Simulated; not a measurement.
Results at the PBE0-D4/def2-TZVP geometry: HOMO–LUMO gap (B3LYP/def2-TZVPP) 4.44 eV; HOMO energy (ωB97M-V/def2-TZVPP) -10.97 eV; size of the dipole moment (PBE/def2-TZVPP) 2.80 D.

Each molecule was computed in one conformer, which needn't be the lowest.

**Question.** Which molecule gave them?
A. `[NH2][Mo]([NH2])(=[S])=[S]`
B. `C[O][Mo](=[O])([OH])([Cl])[Cl]`
C. `[NH2][Mo](=[O])([OH])=[S]`
D. `[O]=[Mo]([OH])([OH])([OH])[F]`

**Answer.** B. The others give `[NH2][Mo](=[O])([OH])=[S]`: 4.46, -9.73, 3.45; `[O]=[Mo]([OH])([OH])([OH])[F]`: 5.46, -11.99, 2.98; `[NH2][Mo]([NH2])(=[S])=[S]`: 3.82, -9.08, 3.74.

B3LYP here is the variant with VWN-RPA as its local correlation; programs differ in this.

Wall times of runs on species here: PBE0-D4/def2-TZVP vibrational analysis (3 runs), 63 s to 2.7 min each. They ran on 2 to 4 threads of various AMD EPYC, Arm Neoverse and Intel Xeon processors, plus one NVIDIA H100 GPU for one of the runs. Shared hosts and GPUs; development build.
